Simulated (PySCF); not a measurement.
Species: C4H5F3.
Numbering: `[F:1]/[CH:2]=[CH:3]/[CH2:4][CH:5]([F:6])[F:7]` (hydrogens: H8 on C2; H9 on C3; H10, H11 on C4; H12 on C5)

The geometry is computed with GFN2-xTB (gas phase).

(1) What internal coordinates does the optimisation give?

## Answers

(1) 
```tsv
bond	length (Å)	order
F1–C2	1.339	single
C2=C3	1.318	double
C3–C4	1.496	single
C4–C5	1.527	single
C5–F6, C5–F7	1.354	single
C2–H8	1.081	single
C3–H9	1.080	single
C4–H10, C4–H11	1.091	single
C5–H12	1.102	single
```

Bonds in one row agree within 0.01 Å and their mean is given. Orders are formal, as drawn. A selection of angles:
```tsv
angle	degrees
F1–C2–C3	121.7
F1–C2–H8	112.0
C3–C2–H8	126.3
C2–C3–C4	123.1
C2–C3–H9	120.0
C4–C3–H9	116.8
C3–C4–C5	110.8
C3–C4–H10	110.2
C3–C4–H11	110.9
C5–C4–H10	107.5
H10–C4–H11	109.3
C4–C5–F6	111.1
C4–C5–H12	113.1
F6–C5–F7	106.4
F6–C5–H12	107.6
```

Torsions: F1–C2–C3–C4 180° (antiperiplanar); C2–C3–C4–C5 -115° (anticlinal); C3–C4–C5–F6 -58° (synclinal). The mirror-image conformer, all signs reversed, is as good.

Of the pairs four or more bonds apart, F6···H9 is among the closest relative to their van der Waals radii: 2.67 Å, 100 % of the sum of Bondi's values. The 3 C–C bonds span 1.318 Å (C2=C3, drawn double) to 1.527 Å (C4–C5, drawn single), a spread of 0.209 Å.

Point group: C1 (no symmetry element, even within 0.4 Å). GFN2-xTB frequencies: not computed here. The numbers are those of one conformer.

Timing: the PBE0/pcSseg-1 NMR shielding run behind this (12 atoms in its input) took 22 s (wall time) on one thread of Arm Neoverse N1, with a peak memory of 0.69 GiB. The host was shared with other jobs, which can slow a run.
